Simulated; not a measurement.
Values are calculated unless marked as measured or tabulated.
Neutral roentgenium, configuration [Rn] 5f14 6d10 7s1 (a chosen configuration; the ground configuration is not known). Level of theory: Dirac Kohn-Sham, exchange-only PBE, spin-unpolarised, spherical densities, finite nucleus; Fermi nuclear charge, rms radius 6.05 fm (estimated from 0.836 A^(1/3) + 0.57 fm) (a radial shooting solver on a logarithmic mesh with Libxc functionals).

Unscreened Slater integrals over Kohn-Sham orbitals (hartree). Large and small components are both included.

\begin{tabular}{lr}
integral & value \\ \hline
F0(6d5/2,6d5/2) & 0.46373 \\
F2(6d5/2,6d5/2) & 0.23777 \\
F4(6d5/2,6d5/2) & 0.15630 \\
F0(6d5/2,6d3/2) & 0.48675 \\
F2(6d5/2,6d3/2) & 0.25007 \\
G2(6d5/2,6d3/2) & 0.24843 \\
G4(6d5/2,6d3/2) & 0.16409 \\
F0(6d5/2,7s1/2) & 0.38609 \\
G2(6d5/2,7s1/2) & 0.14641 \\
F0(6d5/2,6p3/2) & 0.54903 \\
F2(6d5/2,6p3/2) & 0.26081 \\
G1(6d5/2,6p3/2) & 0.29406 \\
G3(6d5/2,6p3/2) & 0.18348 \\
F0(6d3/2,6d3/2) & 0.51335 \\
F2(6d3/2,6d3/2) & 0.26711 \\
F0(6d3/2,7s1/2) & 0.39796 \\
G2(6d3/2,7s1/2) & 0.13016 \\
F0(6d3/2,6p3/2) & 0.58797 \\
F2(6d3/2,6p3/2) & 0.29380 \\
G1(6d3/2,6p3/2) & 0.35072 \\
G3(6d3/2,6p3/2) & 0.21873 \\
F0(7s1/2,7s1/2) & 0.34523 \\
F0(7s1/2,6p3/2) & 0.42490 \\
G1(7s1/2,6p3/2) & 0.057692 \\
F0(6p3/2,6p3/2) & 0.71039 \\
F2(6p3/2,6p3/2) & 0.38844 \\
\end{tabular}

The run behind this took 0.23 s on one thread (processor not recorded).
